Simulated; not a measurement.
The numbers below are computed, except where a source is named.
The radon ion Rn+, configuration [Hg] 6p5. Level of theory: Dirac Kohn-Sham, PBE, spin-unpolarised, spherical densities, finite nucleus; open shells fill j = l - 1/2 first; Fermi nuclear charge, rms radius 5.6915 fm (a radial shooting solver on a logarithmic mesh with Libxc functionals).

Normalised radial functions P(r) = r R(r) (large component), r in bohr:

r,5p3/2,5d5/2
0.0006806,0.0011,0.0000
0.0009224,0.0019,0.0000
0.00124,0.0032,0.0000
0.001681,0.0057,0.0000
0.002278,0.0098,0.0001
0.003087,0.0169,0.0002
0.00415,0.0282,0.0005
0.005625,0.0470,0.0013
0.007623,0.0766,0.0029
0.01033,0.1206,0.0067
0.01389,0.1795,0.0144
0.01882,0.2527,0.0305
0.02551,0.3223,0.0619
0.03458,0.3504,0.1175
0.04649,0.2834,0.2013
0.063,0.0722,0.3089
0.08539,-0.2461,0.3930
0.1157,-0.4786,0.3617
0.1556,-0.3549,0.1337
0.2109,0.1842,-0.2654
0.2858,0.6784,-0.5660
0.3873,0.4763,-0.4267
0.5207,-0.3833,0.1639
0.7057,-1.1558,0.8376
0.9564,-1.1732,1.0992
1.296,-0.6644,0.8670
1.743,-0.2284,0.4675
2.362,-0.0426,0.1661
3.201,-0.0038,0.0365
4.338,-0.0001,0.0044
5.832,0.0000,0.0003
7.904,0.0000,0.0000

5p3/2: eigenvalue -128.01 eV, 3 radial nodes at r = 0.0679, 0.193, 0.463 bohr, <r> = 0.896 bohr, 90 % of the charge inside 1.28 bohr. 5d5/2: eigenvalue -53.276 eV, 2 radial nodes at r = 0.174, 0.486 bohr, <r> = 1.09 bohr, 90 % of the charge inside 1.62 bohr.

The run behind this took 0.22 s on one thread (processor not recorded).
